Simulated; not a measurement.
Ge X, 23 electrons, occupied as [Ar] 3d4 4f1 (not the ground configuration). Calculated with a radial shooting solver on a logarithmic mesh with Libxc functionals: scalar-relativistic Kohn-Sham, LDA (Slater exchange, Perdew-Wang correlation), spin-polarised, spherical densities, point nucleus; open shells are filled with parallel spins first.

Local quantities along the radius. ELF = 1/(1 + alpha^2) is the electron localisation function; alpha = (tau - tau_W)/tau_unif compares the Pauli kinetic energy density with that of the uniform gas (summed over spins). tau is taken from the large components.

```
   r/bohr * ELF (the largest magnitude, 1, reaches the edge; | marks zero)
 0.003417 |                                                      *
 0.004413 |                                                      *
 0.005701 |                                                      *
 0.007364 |                                                      *
 0.009513 |                                                      *
  0.01239 |                                                      *
    0.016 |                                                      *
  0.02067 |                                                      *
   0.0267 |                                                     *
  0.03449 |                                                  *
  0.04455 |                                       *
  0.05801 |                      *
  0.07494 |               *
   0.0968 |                        *
    0.125 |                                      *
   0.1615 |                                            *
   0.2103 |                                     *
   0.2717 |               *
   0.3509 |              *
   0.4533 |                                    *
   0.5856 |                                            *
   0.7625 |                                      *
    0.985 |              *
    1.272 | *
    1.644 |*
    2.123 |*
    2.765 *
    3.571 *
    4.613 *
```

On this mesh the ELF has minima near r = 0.075, 0.31 bohr, which separate the shells, and maxima near 0.16 (0.81), 0.59 (0.81).

The run behind this took 0.16 s on one thread (processor not recorded).
